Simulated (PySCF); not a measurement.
HNaO (SMILES [OH][Na]), singlet, at a GFN2-xTB geometry (such geometries of metal compounds can be far from the true shape).

PySCF was given this input:
```python
from pyscf import gto, scf, dft

mol = gto.M(
    atom='''
Na   -0.60708701   -0.34567032   -0.49916222
O     0.68596288    0.34473088    0.56471073
H     1.19025406    1.04452643    0.97309857
''',
    basis='aug-cc-pvdz',
    verbose=3,
)

mf = dft.RKS(mol)
mf.xc = 'lda,vwn'
mf.kernel()
```

**Question.** Predict the Mulliken (on the basis functions themselves) charges in atom order from SVWN5/aug-cc-pVDZ run with PySCF.

**Answer.** Na1 0.89, O2 -0.92, H3 0.03

**Question.** Predict the HOMO energy from SVWN5/aug-cc-pVDZ.

**Answer.** -4.14 eV

**Question.** Predict the total energy from SVWN5/aug-cc-pVDZ.

**Answer.** -236.746482 Ha

**Question.** Predict the HOMO-LUMO gap from SVWN5/aug-cc-pVDZ.

**Answer.** 2.52 eV

**Question.** Predict the nuclear repulsion energy from SVWN5/aug-cc-pVDZ.

**Answer.** 32.2967 Eh

**Question.** Give the number of basis functions at the level SVWN5/aug-cc-pVDZ.

**Answer.** 59
